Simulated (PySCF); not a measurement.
Isomers of C4H9FSi, one GFN2-xTB conformer each. Single-point energies are computed at PBE0/pcSseg-1 (PySCF, gas phase, no added dispersion term), electronic only.

**Question.** Rank them by PBE0/pcSseg-1 energy, lowest first (kcal/mol).
A. `[CH2:1]=[C:2]([CH3:3])[SiH2:4][CH2:5][F:6]` with C1–C2–Si4–C5 120°, C2–Si4–C5–F6 67°
B. `[F:1][SiH:2]1[CH2:3][CH2:4][CH2:5][CH2:6]1` with F1–Si2–C3–C4 -128°, Si2–C3–C4–C5 38°, C3–C4–C5–C6 -51°, C4–C5–C6–Si2 37°
C. `[CH3:1][C@@H:2]1[SiH2:3][CH2:4][C@@H:5]1[F:6]` with C1–C2–Si3–C4 -102°, C2–Si3–C4–C5 -13°, Si3–C4–C5–F6 138°, C1–C2–C5–C4 100°
D. `[CH2:1]=[CH:2][CH2:3][Si@H:4]([CH3:5])[F:6]` with C1–C2–C3–Si4 107°, C2–C3–Si4–C5 -64°
E. `[F:1][C@H:2]1[CH2:3][CH2:4][SiH2:5][CH2:6]1` with F1–C2–C3–C4 173°, C2–C3–C4–Si5 -38°, C3–C4–Si5–C6 14°, C4–Si5–C6–C2 13°
F. `[CH2:1]=[C:2]([F:3])[CH2:4][CH2:5][SiH3:6]` with C1–C2–C4–C5 -106°, C2–C4–C5–Si6 -179°
G. `[F:1][C:2]1([SiH3:3])[CH2:4][CH2:5][CH2:6]1` with F1–C2–C4–C5 129°, C2–C4–C5–C6 -14°, C4–C5–C6–C2 14°, F1–C2–C6–C5 -129°
H. `[CH3:1][C@@H:2]1[CH2:3][SiH2:4][C@H:5]1[F:6]` with C1–C2–C3–Si4 -136°, C2–C3–Si4–C5 11°, C3–Si4–C5–F6 -128°, C1–C2–C5–Si4 136°
I. `[F:1][CH2:2][C@@H:3]1[CH2:4][CH2:5][SiH2:6]1` with F1–C2–C3–C4 64°, C2–C3–C4–C5 -136°, C3–C4–C5–Si6 13°, C4–C5–Si6–C3 -11°, C2–C3–Si6–C5 130°

**Answer.** B (0.0), D (14.7), E (43.0), C (61.3), I (64.8), H (66.6), F (66.7), A (70.2), G (72.5).

As drawn, the lowest has an Si–F bond, which the highest lacks; the highest has a four-membered ring, which the lowest lacks. Neighbours under 2.5 kcal/mol apart (FC[C@@H]1CC[SiH2]1 and C[C@@H]1C[SiH2][C@H]1F; C[C@@H]1C[SiH2][C@H]1F and C=C(F)CC[SiH3]; C=C(C)[SiH2]CF and FC1([SiH3])CCC1) can change places with a better method, another conformer or zero-point energy. GFN2-xTB itself gives, in the same order: 0.0, 24.3, 37.1, 52.5, 54.3, 52.9, 57.0, 67.7, 47.2. Both levels put the same isomer lowest; measured from each level's own lowest isomer, the values differ by up to 25.3 kcal/mol (FC1([SiH3])CCC1: 47.2 against 72.5).

**Question.** Which frontier levels, dipoles and rotational constants go with these structures?

**Answer.** 
```tsv
SMILES	HOMO (eV, PBE0/pcSseg-1)	LUMO (eV)	dipole (D)	A, B, C (MHz)
F[SiH]1CCCC1	-8.16	0.81	1.89	4767, 2303, 1865
C=CC[Si@H](C)F	-7.31	0.07	1.63	4875, 1610, 1339
F[C@H]1CC[SiH2]C1	-8.46	0.72	1.76	5155, 2149, 1639
C[C@@H]1[SiH2]C[C@@H]1F	-7.87	0.30	1.66	4061, 2569, 1820
FC[C@@H]1CC[SiH2]1	-7.91	0.30	1.70	4419, 2170, 1834
C[C@@H]1C[SiH2][C@H]1F	-7.63	0.22	1.91	3427, 2691, 1688
C=C(F)CC[SiH3]	-7.39	0.29	1.28	7275, 1151, 1064
C=C(C)[SiH2]CF	-7.55	-0.18	1.36	4226, 1796, 1425
FC1([SiH3])CCC1	-7.83	0.56	1.71	3972, 2329, 1951
```

Cost: 9 timed runs behind this (PBE0/pcSseg-1 NMR shielding; inputs of 15 atoms) took 10 to 32 s of wall time each (median 18 s), on one thread of various Arm Neoverse processors (where recorded). Some hosts were shared with other jobs, which can slow a run.
